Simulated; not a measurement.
Consider the ligand exchange at the Si–C bond: `CC(F)[SiH2]F` + `CN[SiH3]` → `CN([SiH3])[SiH2]F` + `CCF`.

Program: an electronic-structure code. Geometries: PBE0-D4/def2-TZVP. ΔE: electronic, gas phase. CBS: MP2 limit from def2 TZ/QZ plus the TZ coupled-cluster correction, frozen cores. Functionals use def2-TZVPP. Each species was taken in one conformer, which may not be the lowest.

`CC(F)[SiH2]F`:

Cartesian coordinates in Å:
```
C -0.917 0.367 1.016
C 0.314 0.594 0.171
F 0.158 1.779 -0.559
Si 0.700 -0.809 -1.034
F -0.626 -1.184 -1.848
H -1.800 0.219 0.391
H -1.093 1.223 1.671
H -0.787 -0.521 1.641
H 1.189 0.741 0.820
H 1.742 -0.399 -2.003
H 1.120 -2.009 -0.266
```

`CN[SiH3]`:

Z-matrix (Å, degrees):
```
C
N 1 1.447
H 1 1.093 2 109.5
H 1 1.094 2 110.9 3 -117.8
H 1 1.098 2 113.8 3 120.2
Si 2 1.716 1 123.0 3 -36.9
H 2 1.007 1 113.6 3 170.5
H 6 1.486 2 107.4 1 175.3
H 6 1.488 2 108.6 1 55.3
H 6 1.496 2 115.3 1 -64.3
```

`CN([SiH3])[SiH2]F`:

Z-matrix (Å, degrees):
```
C
N 1 1.464
H 1 1.095 2 110.8
H 1 1.093 2 110.7 3 -118.9
H 1 1.095 2 112.0 3 120.7
Si 2 1.734 1 115.9 3 -48.3
Si 2 1.705 1 119.0 3 138.4
H 6 1.489 2 111.2 1 -59.2
H 6 1.489 2 109.6 1 59.4
H 6 1.483 2 108.3 1 -179.9
F 7 1.603 2 112.7 1 77.2
H 7 1.478 2 109.1 1 -164.2
H 7 1.482 2 109.0 1 -39.3
```

`CCF`:

```xyz
8

C     0.444    0.017    0.629
C    -0.453    0.045   -0.578
F    -0.214   -1.063   -1.375
H     0.252    0.893    1.254
H     1.494    0.031    0.331
H     0.262   -0.878    1.225
H    -0.275    0.934   -1.191
H    -1.510    0.022   -0.295
```

```csv
level,ΔE (kJ/mol)
ωB97X-V,-99.8
CCSD(T)/def2-TZVPP,-106.4
```

Question: What does CCSD(T)/CBS give? (Best estimate.)

Answer: Computed: -105.0 kJ/mol. The listed levels differ from it by 5.2, -1.4 kJ/mol.

Largest T1 diagnostic among the species: 0.011.

From PBE to PBE0 (25 % exact exchange), in def2-TZVPP and without D4, ΔE moves by −5.1 kJ/mol. The D4 term adds −4.6 kJ/mol with B3LYP and −2.6 kJ/mol with PBE0; it sums over pairs of atoms, weighted by their polarisabilities, and B3LYP, whose exchange is more repulsive, gets the larger term.

B3LYP here is the variant with VWN-RPA as its local correlation; programs differ in this.

CCSD(T)/CBS has its own doubt, a few kJ/mol and more with outer-core shells, so smaller differences from it don't rank the levels.

Wall times of runs on species here (8 to 13 atoms): PBE0-D4/def2-TZVPP single point (4 runs), 1.6 to 5.5 s each on 2 to 4 threads; wB97X-V/def2-TZVPP single point (4 runs), 4.9 to 12 s each on 2 to 4 threads; PBE0-D4/def2-TZVP relaxation (4 runs), 9.5 to 33 s each on 2 to 4 threads; CCSD(T)/def2-TZVPP single point (4 runs), 9.5 s to 2.2 min each on 2 to 4 threads; PBE0-D4/def2-TZVP vibrational analysis (2 runs), 30 s to 2.8 min each on 2 threads. They ran on Arm Neoverse V2 or Intel Xeon Platinum 8581C (where recorded). Some hosts were shared, so the times are rough. The program was a development build.
